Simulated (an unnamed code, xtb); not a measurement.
Species: PtH, net charge 0, doublet state. SMILES: [PtH]

Atoms: Pt1, H2. Bonds: Pt1-H2.

Optimised bond lengths (Å) and angles (degrees) at several levels: GFN1-xTB with xtb; PBE/def2-TZVP with the unnamed code; B3LYP-D3(BJ)/def2-TZVP with the unnamed code.

| coordinate | GFN1-xTB | PBE/def2-TZVP | B3LYP-D3(BJ)/def2-TZVP |
|---|---|---|---|
| Pt1-H2 | 1.555 | 1.528 | 1.532 |
